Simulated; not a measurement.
Energy profile

The step: C₂H₇AlO ([CH3][Al]([CH3])[OH]) + HF → CH₄AlFO ([CH3][Al]([OH])[F]) + CH₄; bonds formed: C2–H5; dative contacts that become bonds: Al1–F6; bonds broken: Al1–C2, H5–F6 (atoms numbered as in the saddle structure below).

Al1  (-0.478, 0.216, -0.070)
C2  (1.163, 0.035, 1.158)
C3  (-0.263, -0.219, -1.947)
O4  (-1.596, 1.428, 0.347)
H5  (-0.042, -1.094, 1.268)
F6  (-0.948, -1.433, 0.933)
H7  (1.212, 0.996, 1.679)
H8  (2.010, -0.030, 0.468)
H9  (1.395, -0.707, 1.939)
H10  (0.250, -1.174, -2.092)
H11  (0.321, 0.546, -2.467)
H12  (-1.231, -0.279, -2.452)
H13  (-1.794, 1.715, 1.235)
(Å)

Electronic energies by CCSD(T) at an estimated basis limit (MP2 extrapolated from triple and quadruple zeta, plus CCSD(T) − MP2 in triple zeta), on PBE0-D4/def2-TZVP structures; C₂H₈AlFO, closed shell; no counterpoise correction. Program: an electronic-structure code. Basis: def2-TZVPP and def2-QZVPP. Cores are frozen in the correlated methods. Extrapolation: Hartree–Fock as exp(−7.88 √X), correlation as X^−2.97.

(1) Give the profile in kcal/mol, counted from the separated reactants. (An estimate is asked for; the value comes from the calculation.)

The T1 diagnostic stays at or below 0.012.

## Answers

(1) Computed:
```tsv
point	kcal/mol
separated: C₂H₇AlO (linked as [CH3][Al]([CH3])[OH]; Al1, C2, C3, O4, H7, H8, H9, H10, H11, H12, H13; singlet) + HF (H5, F6; singlet)	0.00
start structure	-6.60
saddle	-2.81
end structure	-50.04
separated: CH₄AlFO (linked as [CH3][Al]([OH])[F]; Al1, C3, O4, F6, H10, H11, H12, H13; singlet) + CH₄ (C2, H5, H7, H8, H9; singlet)	-47.42
```
The saddle lies below the separated reactants: the barrier is submerged.

For scale, one of the runs: CCSD(T)/def2-TZVPP, 278 basis functions, launched by `dft run in.yaml --threads 8 --pin off --events-out ev --progress --plain --max-ram 19148MiB`. Time: 2.4 min of wall clock on 8 CPU threads of an Intel Xeon; the host was shared. Peak host memory: 8 GiB.
